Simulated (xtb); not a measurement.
xtb input (GFN2-xTB):

```bash
xtb mol.xyz --gfn 2 --sp --chrg 0 --uhf 0
```
mol.xyz:
```
7

Mo     0.01629055     0.03029503    -0.00753515
H      0.64321242     0.66943727     1.48701902
H     -1.17163931    -0.44224044     1.11528431
H      0.44757906    -1.38192945     0.83792503
H      0.86443269    -1.12127866    -0.94081298
H      0.12187095     0.70070351    -1.66249241
H     -1.58965902     0.30291652    -0.52044651
```

Output:

```
           -------------------------------------------------
          |                Calculation Setup                |
           -------------------------------------------------

           -------------------------------------------------
          |                 G F N 2 - x T B                 |
           -------------------------------------------------

        Reference                      10.1021/acs.jctc.8b01176
      * Hamiltonian:
        H0-scaling (s, p, d)           1.850000    2.230000    2.230000
        zeta-weighting                 0.500000
      * Dispersion:
        s8                             2.700000
        a1                             0.520000
        a2                             5.000000
        s9                             5.000000
      * Repulsion:
        kExp                           1.500000    1.000000
        rExp                           1.000000
      * Coulomb:
        alpha                          2.000000
        third order                    shell-resolved
        anisotropic                    true
        a3                             3.000000
        a5                             4.000000
        cn-shift                       1.200000
        cn-exp                         4.000000
        max-rad                        5.000000

          ...................................................
          :                      SETUP                      :
          :.................................................:
          :  # basis functions                  16          :
          :  # atomic orbitals                  15          :
          :  # shells                            9          :
          :  # electrons                        12          :
          :  max. iterations                   250          :
          :  Hamiltonian                  GFN2-xTB          :
          :  restarted?                      false          :
          :  GBSA solvation                  false          :
          :  PC potential                    false          :
          :  electronic temp.          300.0000000     K    :
          :  accuracy                    1.0000000          :
          :  -> integral cutoff          0.2500000E+02      :
          :  -> integral neglect         0.1000000E-07      :
          :  -> SCF convergence          0.1000000E-05 Eh   :
          :  -> wf. convergence          0.1000000E-03 e    :
          :  Broyden damping             0.4000000          :
          :  net charge                          0          :
          :  unpaired electrons                  0          :
          ...................................................

 iter      E             dE          RMSdq      gap      omega  full diag
   1     -4.9826502 -0.498265E+01  0.312E+01    1.25       0.0  T
   2     -3.9058945  0.107676E+01  0.657E+01    0.46       1.0  T
   3     -5.1044858 -0.119859E+01  0.158E+01    1.16       1.0  T
   4     -5.1722349 -0.677491E-01  0.801E+00    0.69       1.0  T
   5     -5.1881183 -0.158833E-01  0.434E+00    0.24       1.0  T
   6     -5.1935733 -0.545505E-02  0.224E+00    0.23       1.0  T
   7     -5.1945738 -0.100048E-02  0.116E+00    0.26       1.0  T
   8     -5.1949329 -0.359106E-03  0.353E-01    0.24       1.0  T
   9     -5.1949615 -0.285689E-04  0.158E-01    0.24       1.0  T
  10     -5.1949636 -0.210682E-05  0.150E-01    0.25       1.0  T
  11     -5.1949709 -0.732683E-05  0.177E-02    0.24       2.1  T
  12     -5.1949709  0.425165E-07  0.231E-02    0.24       1.6  T
  13     -5.1949710 -0.162848E-06  0.358E-03    0.24      10.6  T
  14     -5.1949710 -0.260501E-08  0.258E-03    0.24      14.6  T
  15     -5.1949710 -0.177807E-08  0.939E-04    0.24      40.3  T
  16     -5.1949710 -0.301582E-09  0.212E-04    0.24     178.3  T

   *** convergence criteria satisfied after 16 iterations ***

         #    Occupation            Energy/Eh            Energy/eV
      -------------------------------------------------------------
         1        2.0000           -0.5688451             -15.4791
         2        2.0000           -0.4890877             -13.3088
         3        2.0000           -0.4876094             -13.2685
         4        2.0000           -0.4478330             -12.1862
         5        1.9998           -0.4121127             -11.2142
         6        1.9818           -0.4076584             -11.0929 (HOMO)
         7        0.0184           -0.3987587             -10.8508 (LUMO)
         8                         -0.3801123             -10.3434
         9                         -0.3580784              -9.7438
        10                         -0.0689930              -1.8774
        11                         -0.0670206              -1.8237
       ...                                ...                  ...
        15                          1.0669549              29.0333
      -------------------------------------------------------------
                  HL-Gap            0.0088997 Eh            0.2422 eV
             Fermi-level           -0.4032041 Eh          -10.9717 eV

 SCC (total)                   0 d,  0 h,  0 min,  0.006 sec
 SCC setup                      ...        0 min,  0.000 sec (  3.317%)
 Dispersion                     ...        0 min,  0.000 sec (  1.336%)
 classical contributions        ...        0 min,  0.000 sec (  0.596%)
 integral evaluation            ...        0 min,  0.001 sec ( 14.224%)
 iterations                     ...        0 min,  0.003 sec ( 60.929%)
 molecular gradient             ...        0 min,  0.001 sec ( 17.258%)
 printout                       ...        0 min,  0.000 sec (  1.968%)

         :::::::::::::::::::::::::::::::::::::::::::::::::::::
         ::                     SUMMARY                     ::
         :::::::::::::::::::::::::::::::::::::::::::::::::::::
         :: total energy              -5.180620951188 Eh    ::
         :: gradient norm              0.083986054623 Eh/a0 ::
         :: HOMO-LUMO gap              0.242171911255 eV    ::
         ::.................................................::
         :: SCC energy                -5.194970701819 Eh    ::
         :: -> isotropic ES            0.016991511432 Eh    ::
         :: -> anisotropic ES          0.003183918058 Eh    ::
         :: -> anisotropic XC          0.014120866520 Eh    ::
         :: -> dispersion             -0.003457028990 Eh    ::
         :: repulsion energy           0.014349750631 Eh    ::
         :: add. restraining           0.000000000000 Eh    ::
         :: total charge               0.000000001265 e     ::
         :::::::::::::::::::::::::::::::::::::::::::::::::::::

           -------------------------------------------------
          |                Property Printout                |
           -------------------------------------------------

    * Orbital Energies and Occupations

         #    Occupation            Energy/Eh            Energy/eV
      -------------------------------------------------------------
         1        2.0000           -0.5688451             -15.4791
         2        2.0000           -0.4890877             -13.3088
         3        2.0000           -0.4876094             -13.2685
         4        2.0000           -0.4478330             -12.1862
         5        1.9998           -0.4121127             -11.2142
         6        1.9818           -0.4076584             -11.0929 (HOMO)
         7        0.0184           -0.3987587             -10.8508 (LUMO)
         8                         -0.3801123             -10.3434
         9                         -0.3580784              -9.7438
        10                         -0.0689930              -1.8774
        11                         -0.0670206              -1.8237
Note: The following floating-point exceptions are signalling: IEEE_DENORMAL
normal termination of xtb
        12                          0.1813619               4.9351
        13                          0.6061576              16.4944
        14                          0.7802000              21.2303
        15                          1.0669549              29.0333
      -------------------------------------------------------------
                  HL-Gap            0.0088997 Eh            0.2422 eV
             Fermi-level           -0.4032041 Eh          -10.9717 eV

     #   Z          covCN         q      C6AA      α(0)
     1  42 Mo       5.633     0.595   358.071    38.919
     2   1 H        0.934    -0.063     4.426     3.289
     3   1 H        0.949    -0.103     5.674     3.724
     4   1 H        0.949    -0.103     5.674     3.724
     5   1 H        0.947    -0.069     4.580     3.345
     6   1 H        0.908    -0.188     9.938     4.931
     7   1 H        0.947    -0.069     4.580     3.345

 Mol. C6AA /au·bohr⁶  :       1095.322218
 Mol. C8AA /au·bohr⁸  :      63579.423709
 Mol. α(0) /au        :         61.278194

Wiberg/Mayer (AO) data.
largest (>0.10) Wiberg bond orders for each atom

 ---------------------------------------------------------------------------
     #   Z sym  total        # sym  WBO       # sym  WBO       # sym  WBO
 ---------------------------------------------------------------------------
     1  42 Mo   5.489 --     2 H    0.952     5 H    0.937     7 H    0.937
                             4 H    0.903     3 H    0.903     6 H    0.859
     2   1 H    0.995 --     1 Mo   0.952
     3   1 H    0.983 --     1 Mo   0.903
     4   1 H    0.983 --     1 Mo   0.903
     5   1 H    0.994 --     1 Mo   0.937
     6   1 H    0.963 --     1 Mo   0.859
     7   1 H    0.994 --     1 Mo   0.937
 ---------------------------------------------------------------------------

Topologies differ in total number of bonds
Writing topology from bond orders to xtbtopo.mol

molecular dipole:
                 x           y           z       tot (Debye)
 q only:        0.134       0.169       0.212
   full:        0.341       0.601      -0.046       1.759
molecular quadrupole (traceless):
                xx          xy          yy          xz          yz          zz
 q only:        0.957       0.361       0.884       0.391       1.417      -1.841
  q+dip:        0.688      -0.234       0.003       0.429       1.165      -0.691
   full:        1.101       0.075       0.573       0.565       1.751      -1.674

           -------------------------------------------------
          | TOTAL ENERGY               -5.180620951188 Eh   |
          | GRADIENT NORM               0.083986054623 Eh/α |
          | HOMO-LUMO GAP               0.242171911255 eV   |
           -------------------------------------------------

------------------------------------------------------------------------
------------------------------------------------------------------------
 total:
 SCF:
```

This state (charge 0, singlet) is run at the relaxed geometry of the species with charge -1 and multiplicity 2.
